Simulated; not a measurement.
CH₃S, doublet, geometry from GFN2-xTB.

Input for the program:
Input:
```yaml
crystal:
  periodic: [false, false, false]
  atoms:
    - {symbol: C, position_ang: [0.01437225, 1.10467196, 0.00732222]}
    - {symbol: S, position_ang: [-0.00894335, -0.68739846, -0.00455636]}
    - {symbol: H, position_ang: [1.04719307, 1.44329523, 0.02596812]}
    - {symbol: H, position_ang: [-0.50936900, 1.45780609, 0.89203890]}
    - {symbol: H, position_ang: [-0.48096403, 1.46924225, -0.88903858]}
basis:
  gaussian:
    orbitals: 6-311G__.json
hamiltonian:
  xc: hf
magnetization: {spin_polarized: true, initial_magnetization: 1}
```
The basis file holds 6-311G** in the JSON format of the Basis Set Exchange.

Task: Estimate the total energy that the program with HF/6-311G** returns for this input.

Result: -437.1351 Eh

Task: Give the <S^2> at the level HF/6-311G**.

Result: 0.759
